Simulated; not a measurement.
Reactions of C₃H₉BO, SMILES `CB(C)CO`.

Program: an electronic-structure code. Geometries: PBE0-D4/def2-TZVP. ΔE: electronic, gas phase. CBS: MP2 limit from def2 TZ/QZ plus the TZ coupled-cluster correction, frozen cores. This one scheme is used for every species. Functionals use def2-TZVPP. Scalar relativity is left out up to krypton. Each species was taken in one conformer, which may not be the lowest.

```tsv
reaction	PBE-D4 (kJ/mol)	B2PLYP (kJ/mol)	CCSD/CBS(def2) (kJ/mol)	CCSD(T)/CBS(def2) (kJ/mol)
`CB(C)CO` + NH₃ → `CB(C)CN` + H₂O	-12	-12	-17	-17
`CB(C)CO` + SiH₄ → `CB(C)C[SiH3]` + H₂O	-107	-105	-115	-117
`CB(C)CO` + `O[SiH](F)O[SiH2]Cl` → `CO[SiH](F)O[SiH2]Cl` + `CBCO`	109	106	109	111
`CB(C)CO` + `N[SiH3]` → `CB(C)N[SiH3]` + CH₃OH	-121	-127	-126	-127
`CB(C)CO` + `C[NH][ZnH]` → `C[B](C)[ZnH]` + `CNCO`	76	85	85	85
`CB(C)CO` + `C[CH2][Zn][F]` → `C[CH](C)[Zn][F]` + `CBCO`	59	58	59	58
`CB(C)CO` + `C#CS` → `C#CSCO` + `CBC`	25	25	31	29
`CB(C)CO` + H₂S → `CB(C)S` + CH₃OH	-90	-92	-88	-90
`CB(C)CO` + `O[SiH2]F` → `OCO[SiH2]F` + `CBC`	55	49	54	55
`CB(C)CO` + `COB(O)Cl` → `COB(Cl)OC` + `CBCO`	103	98	102	103
```

Largest T1 diagnostic: 0.015, for `C[NH][ZnH]`.

Wall times of runs on species here: PBE0-D4/def2-TZVP vibrational analysis (22 runs), 0.8 s to 4.9 min each. They ran on 2 to 8 threads of various AMD EPYC, Arm Neoverse and Intel Xeon processors (where recorded). Some shared hosts; development build.
